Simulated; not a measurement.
Species: Mt. Configuration: [Rn] 5f14 6d7 7s2 (a chosen configuration; the ground configuration is not known).

All-electron calculation, Dirac Kohn-Sham, PBE, spin-unpolarised, spherical densities, finite nucleus; open shells are shared between the two j in proportion to 2j + 1; Fermi nuclear charge, rms radius 6.02 fm (estimated from 0.836 A^(1/3) + 0.57 fm). Program: a radial shooting solver on a logarithmic mesh with Libxc functionals.

Energy parts (eV):
| part | energy |
|---|---|
| total | -1195947.87 |
| kinetic | 1656992.54 |
| electron-nucleus | -3265663.57 |
| Hartree | 430819.26 |
| exchange-correlation | -18096.11 |

Orbitals (lengths in bohr, moments of r in powers of bohr; r(max) is where P^2 peaks; r(90%) holds 90 % of the orbital's charge):
orbital  occ.  eigenvalue (eV)   <1/r>  r(90%)       <r^4>    r(max)
1s1/2       2        -177781.8   173.6  0.0196   7.436e-08  0.005677
2s1/2       2        -35636.50   46.05  0.0684   9.092e-06   0.03651
2p1/2       2        -34682.77   46.52  0.0579   4.808e-06   0.02424
2p3/2       4        -25386.84   27.83  0.0751  0.00001328   0.03572
3s1/2       2        -9467.004   16.25   0.167   0.0003261    0.1047
3p1/2       2        -9002.481   16.27   0.159   0.0002646   0.09546
3p3/2       4        -6769.504   11.30   0.190   0.0005503    0.1178
3d3/2       4        -6038.750   11.20   0.168   0.0003331   0.08923
3d5/2       6        -5643.961   10.41   0.177   0.0004025   0.09476
4s1/2       2        -2655.049   6.933   0.345    0.006167    0.2319
4p1/2       2        -2429.640   6.852   0.343    0.005975    0.2262
4p3/2       4        -1800.760   5.158   0.402     0.01125    0.2673
4d3/2       4        -1448.461   4.990   0.399     0.01078    0.2533
4d5/2       6        -1343.921   4.710   0.415     0.01260    0.2641
4f5/2       6        -880.7529   4.492   0.399     0.01059    0.2168
4f7/2       8        -850.3637   4.388   0.406     0.01139    0.2214
5s1/2       2        -663.9577   3.190   0.675     0.09201    0.4640
5p1/2       2        -564.9499   3.086   0.693      0.1016    0.4693
5p3/2       4        -389.3649   2.429   0.812      0.1919    0.5476
5d3/2       4        -244.8360   2.221   0.882      0.2637    0.5690
5d5/2       6        -219.5929   2.106   0.920      0.3124    0.5917
5f5/2       6         -52.0320   1.700    1.17      0.8321    0.6492
5f7/2       8         -47.1188   1.655    1.20      0.9299    0.6625
6s1/2       2        -111.0519   1.387    1.41       1.776    0.9348
6p1/2       2         -77.1849   1.271    1.54       2.492    0.9883
6p3/2       4         -43.7533  0.9842    1.91       5.848     1.189
6d3/2     2.8          -7.3286  0.6912    2.91       33.05     1.484
6d5/2     4.2          -5.1208  0.6300    3.24       51.93     1.585
7s1/2       2          -8.1303  0.4741    3.97       109.0     2.279

The highest occupied level is 6d5/2 at -5.121 eV. The electron density at the nucleus is 2.675e+07 e/bohr^3. Summed over all electrons, <r^2> = 82.44 bohr^2, which gives a Langevin (diamagnetic) susceptibility term of -65.3 x 10^-6 cm^3/mol.

Cost: the run behind this took 2.8 s of wall time on one thread (processor not recorded).
